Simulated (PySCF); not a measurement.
Identify the unknown among the candidates.

All candidates are C4H11BO2.

| technique | computed result |
| --- | --- |
| Dipole | 2.05 D [B3LYP/def2-SVPD] |
| Polarisability | 76.2 au [B3LYP/def2-SVPD] |
| 1H NMR | chemical shifts (computed TMS as zero) by class: 5.18 (1 H), 3.96 (3 H), 3.24 (3 H), 3.14 (2 H), 1.35 (2 H) ppm [GIAO PBE0/pcSseg-1] |
| 13C NMR | chemical shifts (computed TMS as zero) by class: 70.3 (1 C), 62.7 (1 C), 59.0 (1 C), 27.5 (1 C) ppm [GIAO PBE0/pcSseg-1] |
| Rotational structure | rotational constants A, B, C: 7.674, 0.969, 0.879 GHz [PBE0-D3(BJ)/def2-SVP] |
| Couplings | largest of the computed one-bond spin–spin couplings (means over like bonds): 13C–1H +148.2 (×3), 13C–1H +143.9 (×3), 13C–1H +143.0 (×2), 11B–1H +141.1, 13C–1H +121.3 (×2), 13C–11B +60.7, 13C–13C +40.7, 17O–13C +23.9 Hz [B3LYP/pcJ-1, spin–dipole term left out for some pairs] |
| Triplet | lowest triplet excitation (Tamm–Dancoff): 6.09 eV [TDA B3LYP/def2-SVPD] |
| Valence photoelectron | vertical ionisation energy: 9.46 eV [ΔSCF B3LYP/def2-SVPD] |

The electronic properties come from PySCF, for the isolated species, density fitting. Levels stand in brackets. Isolated species at its PBE0-D3(BJ)/def2-SVP geometry (one conformer only). NMR values are class means; diastereotopic atoms form classes of their own.

Task: Which candidate is it?
A. `CCCCB(O)O`
B. `COBOC(C)C`
C. `CCB(OC)OC`
D. `COBCCOC`

Result: D. It is `COBCCOC`. Numbering: `[CH3:1][O:2][BH:3][CH2:4][CH2:5][O:6][CH3:7]`. 4 carbons fall into 4 classes; from least to most shielded: sp3 carbon bound to oxygen [C5] (70.3 ppm), methoxy carbon [C1] (62.7 ppm), methoxy carbon [C7] (59.0 ppm), sp3 carbon bound to boron [C4] (27.5 ppm). Hydrogen classes from least to most shielded: 1 H on a three-coordinate boron, B3 (5.18 ppm), 3 H on a methoxy carbon, C1 (3.96 ppm), 3 H on a methoxy carbon, C7 (3.24 ppm, a mean of values up to 0.6 ppm apart in this geometry), 2 H on an sp3 carbon bound to oxygen, C5 (3.14 ppm), 2 H on an sp3 carbon bound to boron, C4 (1.35 ppm). The couplings run between: +148.2 Hz, methoxy carbon [C1] and its hydrogen (with 2 like pairs); +143.9 Hz, methoxy carbon [C7] and its hydrogen (with 2 like pairs); +143.0 Hz, sp3 carbon bound to oxygen [C5] and its hydrogen (with 1 like pair); +141.1 Hz, three-coordinate boron [B3] and its hydrogen; +121.3 Hz, sp3 carbon bound to boron [C4] and its hydrogen (with 1 like pair); +60.7 Hz, sp3 carbon bound to boron [C4] and three-coordinate boron [B3]; +40.7 Hz, sp3 carbon bound to boron [C4] and sp3 carbon bound to oxygen [C5]; +23.9 Hz, ether oxygen [O6] and methoxy carbon [C7]. The first electron is taken from the HOMO, whose largest Löwdin shares are 0.58 on the ether oxygen, 0.11 on the sp3 carbon bound to oxygen and 0.10 on a methoxy carbon. By its constants the optimised geometry is an asymmetric top.

The others, at the same levels:
- `CCB(OC)OC` fails: it has 3 carbon classes against 4; its computed 13C shifts are 51.6 (2 C), 9.5 (1 C), 7.3 (1 C) ppm, 1H shifts are 3.56 (6 H), 0.92 (3 H), 0.56 (2 H) ppm and rotational constant A is 2.622 GHz (against 7.674 GHz).
- `COBOC(C)C` fails: it has 3 carbon classes against 4; its computed 13C shifts are 70.2 (1 C), 55.8 (1 C), 23.9 (2 C) ppm, 1H shifts are 4.09 (1 H), 3.96 (1 H), 3.72 (3 H), 1.36 (6 H) ppm and vertical ionisation energy is 10.11 eV (against 9.46 eV).
- `CCCCB(O)O` fails: its computed 13C shifts are 30.9 (1 C), 30.8 (1 C), 16.9 (1 C), 16.8 (1 C) ppm, 1H shifts are 2.78 (2 H), 1.16 (2 H), 1.15 (2 H), 0.97 (3 H), 0.61 (2 H) ppm and vertical ionisation energy is 10.40 eV (against 9.46 eV).

Each candidate is one conformer, not necessarily the lowest. Dipoles, sizes and rotational constants follow the conformer. The torsions of the flexible species, by atom-mapped SMILES:
- `[CH3:1][O:2][BH:3][CH2:4][CH2:5][O:6][CH3:7]`: C1–O2–B3–C4 179°, O2–B3–C4–C5 -1°, B3–C4–C5–O6 -179°, C4–C5–O6–C7 180°
- `[CH3:1][CH2:2][B:3]([O:4][CH3:5])[O:6][CH3:7]`: C1–C2–B3–O4 179°, C2–B3–O4–C5 0°, C2–B3–O6–C7 -179°
- `[CH3:1][O:2][BH:3][O:4][CH:5]([CH3:6])[CH3:7]`: C1–O2–B3–O4 -179°, O2–B3–O4–C5 0°, B3–O4–C5–C6 63°

The conformers of `CCCCB(O)O` aren't listed.

Wall times with 18 atoms in the input: PBE0/pcSseg-1 NMR shielding (4 runs), 24 to 47 s each; B3LYP/pcJ-1 indirect spin-spin coupling, 79 s; PBE0-D3(BJ)/def2-SVP geometry optimisation (2 runs), 74 to 95 s each; TDDFT B3LYP/def2-SVPD (3 runs), 2.2 to 7.2 min each. They ran on one thread of various Arm Neoverse processors (where recorded). Each time covers all that its run computed. Some hosts were shared with other jobs.
